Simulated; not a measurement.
Values are calculated unless marked as measured or tabulated.
All-electron atom: the californium ion Cf48+ in [Kr] 4d10 5s2 5p2 (not the ground configuration).

Code: a radial shooting solver on a logarithmic mesh with Libxc functionals. Model: non-relativistic Kohn-Sham, SCAN, spin-polarised, spherical densities, point nucleus; open shells are filled with parallel spins first (spin-orbit coupling, left out, can overturn this in heavy ions); meta-GGA in the generalised Kohn-Sham scheme; relativity is left out, which matters for an element this heavy.

Energy parts (eV):
| part | energy |
|---|---|
| total | -767954.55 |
| kinetic | 767873.90 |
| electron-nucleus | -1700215.30 |
| Hartree | 174836.83 |
| exchange-correlation | -10449.98 |

Orbitals (lengths in bohr, moments of r in powers of bohr):
| orbital | occ. | eigenvalue (eV) | <1/r> |
|---|---|---|---|
| 1s up | 1 | -116959.2 | 97.43 |
| 1s down | 1 | -116958.2 | 97.43 |
| 2s up | 1 | -22492.25 | 23.19 |
| 2s down | 1 | -22491.71 | 23.19 |
| 2p up | 3 | -21872.16 | 23.22 |
| 2p down | 3 | -21871.29 | 23.22 |
| 3s up | 1 | -7477.696 | 9.302 |
| 3s down | 1 | -7477.249 | 9.302 |
| 3p up | 3 | -7177.737 | 9.247 |
| 3p down | 3 | -7176.828 | 9.246 |
| 3d up | 5 | -6621.776 | 9.166 |
| 3d down | 5 | -6620.601 | 9.165 |
| 4s up | 1 | -3352.951 | 4.606 |
| 4s down | 1 | -3351.866 | 4.604 |
| 4p up | 3 | -3210.987 | 4.545 |
| 4p down | 3 | -3209.446 | 4.543 |
| 4d up | 5 | -2954.852 | 4.440 |
| 4d down | 5 | -2952.888 | 4.440 |
| 5s up | 1 | -1873.753 | 2.628 |
| 5s down | 1 | -1862.025 | 2.626 |
| 5p up | 2 | -1803.469 | 2.589 |

The highest occupied level is 5p up at -1803.5 eV. The electron density at the nucleus is 6.828e+05 e/bohr^3. The density falls to 0.001 e/bohr^3 at r = 1.18 bohr. Summed over all electrons, <r^2> = 3.614 bohr^2, which gives a Langevin (diamagnetic) susceptibility term of -2.86 x 10^-6 cm^3/mol. The spin density at the nucleus is 5.268 e/bohr^3 (1s -1.357, 2s -1.277, 3s 2.105, 4s 4.817, 5s 0.980). Spin moment in Bohr magnetons: 2.

Empty levels of this run are not shown, since the potential may be unsettled where no density lies.

The calculation behind this needed 2.3 s of wall time on one thread (processor not recorded).
